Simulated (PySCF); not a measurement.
## Adiabatic ionisation energy: calculation against experiment

Energies: ωB97X-D3(BJ)/ma-def2-TZVP (PySCF, density fitting, integration grid level 2) on PBE0-D3(BJ)/def2-SVP structures. Zero-point energies come from unscaled PBE0-D3(BJ)/def2-SVP harmonic frequencies.

```
                                                 molecule  computed / eV  measured / eV  difference
                     N-methylacetamide, CNC(C)=O (C3H7NO)           9.41           8.90        0.51
                                  CP(C)C(F)(F)F (C3H6F3P)           8.85           9.00       -0.15
1-chloro-2,5-difluorobenzene, Fc1ccc(F)c(Cl)c1 (C6H3ClF2)           9.06           9.19       -0.13
                       nitric oxide, [N]=O (NO•, doublet)           9.57           9.26        0.30
                                           C#CC#CC (C5H4)           9.23           9.50       -0.28
                          methacrolein, C=C(C)C=O (C4H6O)           9.81           9.92       -0.11
            trifluoroacetamide, NC(=O)C(F)(F)F (C2H2F3NO)          10.78          10.80       -0.02
                                      methanol, CO (CH4O)          10.71          10.84       -0.13
                             methyl chloride, CCl (CH3Cl)          11.21          11.26       -0.05
                                           ClCCl (CH2Cl2)          11.28          11.33       -0.05
                              hydrogen chloride, Cl (HCl)          12.80          12.74        0.05
```

Measured values: NIST Chemistry WebBook, evaluated or the median of agreeing entries. Mean signed difference 0.00 eV, mean absolute 0.16 eV, over these rows.

N-methylacetamide: the gap is larger than usual, and may come from another state, site, conformer or species, from an onset or band maximum that doesn't mark the energy named, from the functional or basis, or from an outlying measurement.

Problem. What do calculation and experiment give for 1,3-dioxolane, `C1COCO1` (C3H6O2)?

Solution. Computed 9.64 eV, measured 9.90 eV.

Differences come from unrounded values, so a last digit can differ from that of the printed terms.

Time and hardware: 12 timed runs behind this (inputs of 2 to 13 atoms) needed 6.4 s to 41 min of wall time each (median 8 min), on one thread of various AMD EPYC, Arm Neoverse and Intel Xeon processors. The hosts were shared, so the times are rough.
